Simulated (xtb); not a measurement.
GaI₃, charge +1, doublet, at a GFN2-xTB geometry (such geometries of metal compounds can be far from the true shape) (a state made from the parent by changing its charge; the spin is typed, not shown lowest).

xtb was given this input:
```
$ xtb mol.xyz --gfn 1 --chrg 1 --uhf 1 --json

# file mol.xyz
4

Ga     0.00000000    -0.00000000     0.00000000
I     -2.10028292    -1.45823568    -0.04756430
I      0.01598057     2.25851024    -1.19949077
I      2.08430235    -0.80027456     1.24705507
```

Problem. What does this run give for the total energy, partial charges in atom order?

Solution. 
The total energy is -12.8624 Eh. The partial charges in atom order is Ga1 0.41, I2 0.20, I3 0.20, I4 0.20.
